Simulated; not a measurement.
Input:

Input:
```yaml
crystal:
  periodic: [false, false, false]
  atoms:
    - {symbol: C, position_ang: [1.53404189, 0.19781318, -0.09338465]}
    - {symbol: C, position_ang: [0.21703814, 0.16452957, 0.15663836]}
    - {symbol: C, position_ang: [-0.93675696, 0.46177377, 0.86181546]}
    - {symbol: C, position_ang: [-1.00367283, -0.60956280, -0.19934126]}
    - {symbol: H, position_ang: [2.02721876, -0.53220932, -0.73114264]}
    - {symbol: H, position_ang: [2.18178007, 0.95671052, 0.33692541]}
    - {symbol: H, position_ang: [-1.50782588, 1.38945604, 0.82759309]}
    - {symbol: H, position_ang: [-1.12947045, -1.65663082, 0.11171331]}
    - {symbol: H, position_ang: [-1.42385131, -0.46053418, -1.21502999]}
basis:
  gaussian:
    orbitals: def2-TZVP
hamiltonian:
  xc: b3lyp
  dispersion: d3bj
total_charge: -1
relax: {f_tol: 0.002, max_steps: 150}
```

Question: Which total energy does the run end on?

Answer: -155.39666 Eh (B3LYP-D3(BJ)/def2-TZVP). The basis has 154 functions. The run takes about 40 core-seconds (a rough figure).
